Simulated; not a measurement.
Ti III, 20 electrons, occupied as [Ar] 3d1 4p1 (not the ground configuration). Method: non-relativistic Kohn-Sham, PBE, spin-unpolarised, spherical densities, point nucleus; computed with a radial shooting solver on a logarithmic mesh with Libxc functionals.

Unscreened Slater integrals over Kohn-Sham orbitals (cm^-1). Empty in this configuration: 4s.

F0(4p,4p): 60707
F2(4p,4p): 32529
F0(4p,3d): 76566
F2(4p,3d): 20116
G1(4p,3d): 8597.4
G3(4p,3d): 7445.6
F0(4p,3p): 78224
F2(4p,3p): 16783
G0(4p,3p): 4373.0
G2(4p,3p): 5140.1
F0(4p,3s): 78652
G1(4p,3s): 5232.6
F0(4p,4s): 64804
G1(4p,4s): 43203
F0(3d,3d): 156140
F2(3d,3d): 73232
F4(3d,3d): 45768
F0(3d,3p): 169450
F2(3d,3p): 80920
G1(3d,3p): 100810
G3(3d,3p): 61097
F0(3d,3s): 173760
G2(3d,3s): 76691
F0(3d,4s): 86692
G2(3d,4s): 12003
F0(3p,3p): 186540
F2(3p,3p): 93981
F0(3p,3s): 191740
G1(3p,3s): 127700
F0(3p,4s): 88925
G1(3p,4s): 6707.5
F0(3s,3s): 197460
F0(3s,4s): 89488
G0(3s,4s): 4773.4
F0(4s,4s): 70181

Derived for the open shells (J is the average intra-shell exchange parameter used in DFT+U). 3d: Racah B = F2/49 - 5 F4/441 = 975.6 cm^-1, C = 35 F4/441 = 3632 cm^-1, C/B = 3.72, F4/F2 = 0.625, J = (F2 + F4)/14 = 8500 cm^-1. 4p: J = F2/5 = 6506 cm^-1.

Cost: the run behind this took 0.11 s of wall time on one thread (processor not recorded).
